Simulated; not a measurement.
Lu(CN)3 in a box, plane waves

DFT PBE, spin-orbit coupling, plane waves, PAW, molecule in a box. The geometry was relaxed with Gaussian bases (PBE0; Lu lcecp-1-SVP with ECP60, C def2-SVP, N def2-SVP).

```yaml
crystal:
  lattice:
    - [14.19, 0.0, 0.0]
    - [0.0, 14.99, 0.0]
    - [0.0, 0.0, 9.0]
  atoms:
    - { symbol: Lu, position: [0.43893658, 0.49992328, 0.5] }
    - { symbol: C, position: [0.60039323, 0.49992395, 0.5] }
    - { symbol: "N", position: [0.68255884, 0.49992395, 0.5] }
    - { symbol: C, position: [0.35820789, 0.63228686, 0.5] }
    - { symbol: "N", position: [0.31712474, 0.69964643, 0.5] }
    - { symbol: C, position: [0.3582086, 0.36756037, 0.5] }
    - { symbol: "N", position: [0.31712544, 0.30020013, 0.5] }
basis:
  ecutwfc: 420
  ecutrho_ratio: 4
kpoints:
  mp_grid: { grid: [1, 1, 1] }
hamiltonian:
  xc: pbe
scf:
  occupations: { method: gaussian, width: 0.01 }
output:
  forces: true
  eigenvalues: true
  populations: true
  hubbard: { sites: [{ species: Lu, l: f }] }
  write_density: true
  write_potential: true
  elf: true
  volumetric_format: npy
magnetization:
  noncollinear: true
  spin_orbit: true
```

Command:
```sh
dft run input.yaml --threads 2 --pin off --max-ram 5120MiB --backend cpu --events-out ev --progress --plain --runs-dir out
```
It took 40 s on 2 threads of Intel(R) Xeon(R) Platinum 8259CL CPU @ 2.50GHz (Skylake/Cascade Lake), with other jobs on the host, peak memory 2.7 GiB.

Question: How does the SCF go?

Answer: 
```
SCF iter   1: F=—  HF=-16660.240600 eV  |F-HF|=—  |Δ(HF+E_count)|=         —  Δρ=3.15e-2
preconditioner: auto → Resta (q_TF=auto, 1.496 Å⁻¹)  ε∞=1.5  [insulator: Δε(μ)=4.579 eV  Ē_g=7.608 eV  σ=0.010 eV  W_gap=1.00  n_s
spin=Noncollinear: Resta preconditioning applied to the charge; magnetization (m_x, m_y, m_z) channels mix plain (no charge-respon
SCF iter   2: F=—  HF=-16652.616137 eV  |F-HF|=—  |Δ(HF+E_count)|=    7.62e0  Δρ=1.80e-2
SCF iter   3: F=—  HF=-16650.910506 eV  |F-HF|=—  |Δ(HF+E_count)|=    1.71e0  Δρ=8.66e-3
...
SCF iter   8: F=—  HF=-16650.610553 eV  |F-HF|=—  |Δ(HF+E_count)|=   3.65e-3  Δρ=1.11e-4
SCF iter   9: F=—  HF=-16650.610513 eV  |F-HF|=—  |Δ(HF+E_count)|=   3.93e-5  Δρ=8.66e-5
SCF iter  10: F=—  HF=-16650.610480 eV  |F-HF|=—  |Δ(HF+E_count)|=   3.32e-5  Δρ=1.38e-5
SCF iter  11: F=—  HF=-16650.610682 eV  |F-HF|=—  |Δ(HF+E_count)|=   2.02e-4  Δρ=2.50e-6
SCF iter  12: F=-16650.610682 eV  HF=-16650.610682 eV  |F-HF|=1.72e-9  |Δ(HF+E_count)|=   1.22e-8  Δρ=7.61e-7
```

Question: Which levels lie next to the highest filled one (eV, counted from it)?

Answer: Filled: -0.50, -0.50, -0.37, -0.37, -0.36, -0.36, -0.06, -0.06, 0.00, 0.00. Empty: 3.66, 3.66, 4.24, 4.24, 4.31, 4.31, 4.90, 4.90.

Question: How is the f shell of Lu1 filled?

Answer: Natural occupations, full = 1; spinor: 1.00, 1.00, 1.00, 1.00, 1.00, 1.00, 1.00, 1.00, 1.00, 1.00, 1.00, 1.00, 1.00, 1.00; in all 13.99 e. Spin moment (0.00, 0.00, 0.00) μB, orbital moment (0.00, 0.00, 0.00) μB.

Question: What forces are left at this geometry, relaxed with Gaussian bases (eV/Å)?

Answer: 
```
Lu  -0.02  0.00  0.00
C   -0.84  0.00  0.00
N    0.49  0.00  0.00
C    0.43 -0.75  0.00
N   -0.24  0.43  0.00
C    0.43  0.75  0.00
N   -0.24 -0.43  0.00
```

The forces come from the other functional as well as from the basis.

An lcecp potential fixes the number of 4f electrons, so in runs with it no electron can move into or out of that shell.
